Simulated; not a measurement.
**Two structures, one formula**

Two relaxed structures of CH$_{6}$B$_{2}$Si, closed shell (PBE0-D4/def2-TZVP; forces vanish, vibrations not checked).

A:

| atom | x (Å) | y (Å) | z (Å) |
| --- | --- | --- | --- |
| B1 | -1.4355 | 1.6662 | -0.9318 |
| B2 | -0.7082 | 0.6845 | 0.1320 |
| C3 | 1.3837 | -1.6079 | 0.9091 |
| Si4 | 0.6955 | -0.6283 | -0.3238 |
| H5 | -2.4279 | 1.3405 | -1.5242 |
| H6 | -0.9995 | 2.7532 | -1.1969 |
| H7 | -0.9761 | 0.6842 | 1.3017 |
| H8 | 1.1944 | -0.8122 | -1.7091 |
| H9 | 2.1567 | -2.3495 | 0.7383 |
| H10 | 1.0542 | -1.5129 | 1.9385 |

B:

```csv
atom,x (Å),y (Å),z (Å)
B1,-1.3084,1.5323,-0.9083
B2,-0.4792,0.4745,0.0469
C3,0.5954,-0.5142,-0.3739
Si4,1.2440,-1.4646,0.8946
H5,-2.3568,1.2480,-1.4234
H6,-0.9324,2.6582,-1.0986
H7,-0.7730,0.4997,1.2242
H8,0.9405,-0.6262,-1.3975
H9,2.2996,-2.5000,0.7514
H10,0.7705,-1.3077,2.2847
```

Program: an electronic-structure code. Basis: def2-TZVPP. Cores are frozen in the correlated methods. B3LYP uses VWN-RPA correlation.

Problem. Which structure is lower at CCSD(T), and by how much? (Judge from chemistry; the value comes from the calculation.)

Solution. The calculation gives: B, by 37.3 kJ/mol (electronic energy, against the other). By their contacts, A is CH₆B₂Si ([BH2][BH][SiH][CH2]) and B is CH₆B₂Si ([BH2][BH][CH][SiH2]).

All methods give the same order:

```json
{"method": "PBE-D4", "E(B) − E(A) (kJ/mol)": "-28.4"}
{"method": "r2SCAN-D4", "E(B) − E(A) (kJ/mol)": "-32.2"}
{"method": "PBE0-D4", "E(B) − E(A) (kJ/mol)": "-37.0"}
{"method": "B3LYP-D4", "E(B) − E(A) (kJ/mol)": "-38.1"}
{"method": "wB97M-V", "E(B) − E(A) (kJ/mol)": "-47.5"}
{"method": "HF", "E(B) − E(A) (kJ/mol)": "-54.5"}
{"method": "MP2", "E(B) − E(A) (kJ/mol)": "-50.7"}
{"method": "CCSD", "E(B) − E(A) (kJ/mol)": "-41.1"}
{"method": "CCSD(T)", "E(B) − E(A) (kJ/mol)": "-37.3"}
```

The T1 diagnostic stays at or below 0.018. The restricted Hartree–Fock reference is unstable towards an unrestricted one at one or more of these structures.

Labels in which every atom is bracketed show which atoms are joined, not bond orders.

For scale, one of the runs: CCSD(T)/def2-TZVPP, 219 basis functions, launched by `dft run in.yaml --threads 2 --pin off --events-out ev --progress --plain --max-ram 4352MiB`. Hardware: 2 CPU threads of an Intel Xeon Platinum 8259CL, shared host. Wall time 93 s; peak host memory 3.2 GiB.
